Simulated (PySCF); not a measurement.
Computed properties of C₂H₈FNSi₂, SMILES C(/[SiH3])=N/[C@H](F)[SiH3]

C2H8FNSi2, SMILES F[C@H]([SiH3])/N=C\[SiH3]. Coordinates come from a B3LYP-D3(BJ)/def2-SVP optimisation. The structure was generated by enumeration; whether it is a known compound was not checked. Other conformers were not sampled. All values are computed for the isolated molecule unless a solvent is named; none is compared with measurement here.

**Structure.** All 36 harmonic modes at B3LYP-D3(BJ)/def2-SVP (PySCF) are real, so it is a minimum. With heavy atoms numbered as in [F:1][C@H:2]([SiH3:3])/[N:4]=[CH:5]\[SiH3:6], the shortest bond between them is N4–C5 at 1.277 Å and the longest C2–Si3 at 1.926 Å.

**Vibrations.** The strongest infrared lines (harmonic, unscaled, degenerate partners summed) lie at 906 cm⁻¹ (223 km/mol, H 75 %, C 17 %), 912 cm⁻¹ (173 km/mol, H 86 %, Si 9 %), 2211 cm⁻¹ (157 km/mol, H 97 %). The softest mode is at 54 cm⁻¹ and the zero-point energy is 57.3 kcal/mol.

**Electronic structure.** M06-2X/def2-TZVP (PySCF) places the frontier levels at -8.81 and -0.36 eV, a gap of 8.45 eV, and gives a dipole moment of 0.67 D and a mean polarisability of 86.6 bohr³. PBE/def2-TZVP (PySCF) at the same geometry gives -6.16 and -2.34 eV, so its gap is 4.63 eV narrower. An orbital gap is neither the optical nor the fundamental gap.

**Excitations.** TDA-PBE0/def2-SVPD (PySCF) has S1 at 4.40 eV (282 nm, f = 0.000, dark); the most intense of the 10 singlets computed lies at 6.21 eV (f = 0.35). T1 (TDA) is at 3.59 eV, 0.81 eV under S1. TDA-PBE/def2-SVPD (PySCF) puts S1 at 4.17 eV. No vertical singlet excitation falls in the visible range (under 3.1 eV).

**NMR.** GIAO shifts at PBE0/pcSseg-1 (PySCF) (non-relativistic, atoms alike by connectivity averaged): ¹³C from 111.0 to 170.2 ppm against TMS; ¹H from 4.3 to 8.6 ppm against TMS; ²⁹Si from -79.5 to -59.3 ppm against TMS; ¹⁹F at -186.2 ppm against CFCl3.

**Solvation.** SMD-PBE0/def2-SVP (PySCF) gives 1.2 kcal/mol in water, -1.9 kcal/mol in ethylethanoate, -1.5 kcal/mol in cyclohexanone (1 M in both phases, gas-phase geometry).
